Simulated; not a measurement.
A set of 12 reactions (silylene extrusion), with CCSD(T)/CBS values in kJ/mol:

```
                                              reaction     ΔE
             `CO[SiH2][SiH2]F` → `F[SiH3]` + `CO[SiH]`  162.1
         `C=C([SiH3])[SiH2]C` → `C=C[SiH3]` + `C[SiH]`  242.0
             `CO[SiH2][SiH2]F` → `CO[SiH3]` + `F[SiH]`  187.3
                `C=C[Si](N)(F)Cl` → `C=CF` + `N[Si]Cl`  361.0
`[SiH3]C[SiH2][SbH2]` → `[SiH3][CH2][SbH2]` + `[SiH2]`  292.6
             `F[SiH](F)C(F)(F)F` → `F[Si]F` + `FC(F)F`  100.0
                      `BCOC[SiH3]` → `BCOC` + `[SiH2]`  212.8
                `C=C[Si](N)(F)Cl` → `C=CCl` + `N[Si]F`  306.6
                     `CC(N)[SiH2]F` → `CCN` + `F[SiH]`  191.9
            `O[SiH](Cl)C1=CC1` → `OC1=CC1` + `[SiH]Cl`  400.4
              `C[SiH2][Zn][F]` → `C[SiH]` + `[F][ZnH]`  262.8
      `N[SiH2][CH2][GaH2]` → `N[CH2][GaH2]` + `[SiH2]`  393.6
```

Gas-phase electronic energies from the program, PBE0-D4/def2-TZVP geometries. CBS: MP2 limit from def2 TZ/QZ plus the TZ coupled-cluster correction, frozen cores. This one scheme is used for every species. DFT in def2-TZVPP. def2 core potentials past Kr. For Ga, Sb outer-core shells are correlated without core-valence functions, which leaves a few kJ/mol of doubt a bond. Scalar relativity is left out up to krypton. Each species was taken in one conformer, which may not be the lowest.

Task: Give the mean, mean absolute and largest difference (level minus CCSD(T)/CBS, kJ/mol) for: PBE-D4, revPBE-D4, r2SCANh-D4, r2SCAN0-D4, B2PLYP, PBE-QIDH, CAM-B3LYP, LC-ωPBE, HF/def2-SVP, MP2/def2-SVP, HF/def2-TZVPP, MP2/def2-TZVPP, SCS-MP2/def2-TZVPP, MP2/def2-QZVPP. (An estimate is asked.)

Result: Computed: 
```json
{"level": "PBE-D4", "mean": "-5.4", "mean absolute": "12.4", "largest": "-35.7"}
{"level": "revPBE-D4", "mean": "-8.8", "mean absolute": "11.2", "largest": "-35.6"}
{"level": "r2SCANh-D4", "mean": "17.2", "mean absolute": "17.2", "largest": "26.3"}
{"level": "r2SCAN0-D4", "mean": "19.7", "mean absolute": "19.7", "largest": "28.6"}
{"level": "B2PLYP", "mean": "-10.7", "mean absolute": "10.7", "largest": "-18.6"}
{"level": "PBE-QIDH", "mean": "13.8", "mean absolute": "13.8", "largest": "20.6"}
{"level": "CAM-B3LYP", "mean": "-11.1", "mean absolute": "11.1", "largest": "-22.1"}
{"level": "LC-ωPBE", "mean": "11.1", "mean absolute": "11.6", "largest": "20.3"}
{"level": "HF/def2-SVP", "mean": "-23.5", "mean absolute": "23.5", "largest": "-41.6"}
{"level": "MP2/def2-SVP", "mean": "-3.3", "mean absolute": "6.7", "largest": "-16.9"}
{"level": "HF/def2-TZVPP", "mean": "-17.1", "mean absolute": "17.1", "largest": "-26.0"}
{"level": "MP2/def2-TZVPP", "mean": "10.7", "mean absolute": "10.7", "largest": "19.2"}
{"level": "SCS-MP2/def2-TZVPP", "mean": "-1.7", "mean absolute": "3.4", "largest": "-7.3"}
{"level": "MP2/def2-QZVPP", "mean": "15.2", "mean absolute": "15.2", "largest": "24.5"}
```

The largest T1 diagnostic in the set is 0.018, for `[F][ZnH]` (customary mark 0.02).

CCSD(T)/CBS is a level of theory with its own doubt, and the functionals carry their triple-zeta basis error, so these figures describe this set and don't rank the functionals.

Wall-clock times of runs on species here (3 to 15 atoms): revPBE-D4/def2-TZVPP single point (30 runs), 0.2 to 3.7 s each; PBE0-D4/def2-TZVPP single point (30 runs), 0.25 to 6 s each; r2SCAN0-D4/def2-TZVPP single point (30 runs), 0.5 to 8.5 s each; PBE0-D4/def2-TZVP relaxation (30 runs), 1.3 s to 2 min each; MP2/def2-QZVPP single point (18 runs), 5.5 to 46 s each; PBE0-D4/def2-TZVP vibrational analysis (30 runs), 0.9 s to 4.7 min each. They ran on 2 to 4 threads of various AMD EPYC, Arm Neoverse and Intel Xeon processors (where recorded). Some hosts were shared, so the times are rough. The program was a development build.
